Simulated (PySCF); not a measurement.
**Ionisation energy of Rn⁵⁴⁺ by level of theory**

Rn⁵⁴⁺ [Ar] 3d10 4s2 4p2 [4p1/2^2, M_J = 0] → Rn⁵⁵⁺ [Ar] 3d10 4s2 4p1 [4p1/2^1, M_J = 1/2], as a difference of total energies. All numbers are calculated (PySCF 2.14, the two-component X2C-1e Hamiltonian, in an uncontracted even-tempered set (16 s from 8.6 bohr⁻², ratio 2.8; 14 p from 11 bohr⁻², ratio 2.8; 8 d from 20 bohr⁻², ratio 2.8; 4 f from 47 bohr⁻², ratio 3)). Correlated levels: [Ne] frozen; the 78 highest virtual spinors dropped. "Screened" scales the spin-orbit matrix elements by Boettger's factors to mimic the two-electron term; Breit and QED terms are absent.

| method | ionisation energy (eV) |
| --- | --- |
| GHF (spin-free) | 3276.4 |
| GMP2 (spin-free) | 3277.5 |
| GHF (screened spin-orbit) | 3422.9 |
| GMP2 (screened spin-orbit) | 3424.5 |

Breit and QED terms and the two-electron picture change are absent.

The spin-free rows relax to the high-spin LS determinant and lack the spin-orbit shift.

The labels give the starting determinants; with spin-orbit coupling the two ends relaxed to ⟨J²⟩ = 0.00, ⟨L²⟩ = 1.41, ⟨S²⟩ = 1.41 and ⟨J²⟩ = 0.75, ⟨L²⟩ = 2.10, ⟨S²⟩ = 0.85.

For comparison: 3433 ± 5 eV (theoretical estimate listed by NIST; NIST Atomic Spectra Database, ionization energies).
